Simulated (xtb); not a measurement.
F6Ga2, singlet, geometry from GFN2-xTB (such geometries of metal compounds can be far from the true shape). Base run: GFN2-xTB in xtb.

xtb was given this input:
```
$ xtb mol.xyz --gfn 2 --json

# file mol.xyz
8

Ga     1.49344087    -0.01219312     0.00487667
Ga    -1.49344087     0.01219312    -0.00487667
F      0.00997629     1.22366173     0.00435718
F      2.24652535    -0.02381665     1.54492966
F      2.25665567    -0.01294933    -1.53022501
F     -0.00997629    -1.22366173    -0.00435718
F     -2.25665567     0.01294933     1.53022501
F     -2.24652535     0.02381665    -1.54492966
```

Variants of this job, named by their change:

| change | ΔE vs base (mEh) | HOMO-LUMO gap (eV) | G_solv (kcal/mol) | SCF cycles |
|---|---|---|---|---|
| base | 0.000 | 5.22 | - | 10 |
| etemp = 3000 | -0.005 | 5.22 | - | 10 |
| gbsa = chcl3 | -2.850 | 5.22 | -1.80 | 10 |
| alpb = hexane | -5.181 | 5.24 | -3.28 | 10 |
| etemp = 5000 | -0.531 | 5.23 | - | 10 |
| alpb = methanol | -5.595 | 5.23 | -3.56 | 11 |

ALPB and GBSA are two models with their own fitted parameters for each solvent, which aren't always the measured dielectric constant.
